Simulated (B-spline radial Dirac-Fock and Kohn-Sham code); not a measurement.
**Total and shell-resolved photoionisation of Ac³⁺**

System: the Ac³⁺ ion in the configuration [Xe] 4f14 5d10 6s2 6p6.

Model: the independent-particle Dirac-Slater model, thresholds from Dirac-Fock. Program: a radial finite-basis atomic code.

Computed thresholds (eV): K 106782.5, L1 19883.1, L2 19112.9, L3 15901.1, M1 5040.1, M2 4693.5, M3 3953.3, M4 3402.4, M5 3251.9, N1 1306.8, N2 1151.9, N3 960.7, N4 711.5, N5 676.1, N6 347.3, N7 338.7, O1 309.2, O2 248.8, O3 206.3, O4 114.8, O5 108.5, P1 70.47, P2 51.31, P3 43.86.

```csv
photon energy (eV),total (b),K (%),L (%),M (%),N (%),O (%),P (%)
892,2.769e+06,–,–,–,91.1,8.3,0.7
1253.6,1.625e+06,–,–,–,90.4,9.0,0.7
1486.9,1.186e+06,–,–,–,89.7,9.6,0.7
2000,641500,–,–,–,88.3,10.8,0.8
3680,564800,–,–,71.0,24.8,3.9,0.3
4000,533600,–,–,74.7,21.5,3.5,0.3
4830,355100,–,–,75.7,20.5,3.5,0.3
5470,273800,–,–,76.6,19.6,3.4,0.3
22162.9,29940,–,74.3,19.4,5.0,1.1,0.2
30000,13730,–,74.9,18.9,4.9,1.1,0.2
40000,6440,–,75.3,18.6,4.8,1.1,0.2
61700,2019,–,75.5,18.4,4.8,1.1,0.2
78800,1041,–,75.6,18.3,4.8,1.1,0.2
127000,1272,77.7,16.9,4.1,1.1,0.3,0.0
136000,1067,77.9,16.7,4.0,1.1,0.3,0.0
```

Task: With what power of the photon energy does the total fall between 127000 and 136000 eV?

Result: As E^-2.57. The non-relativistic Born limit for an s electron far above threshold is E^-3.5; near threshold and at relativistic energies the fall is slower.
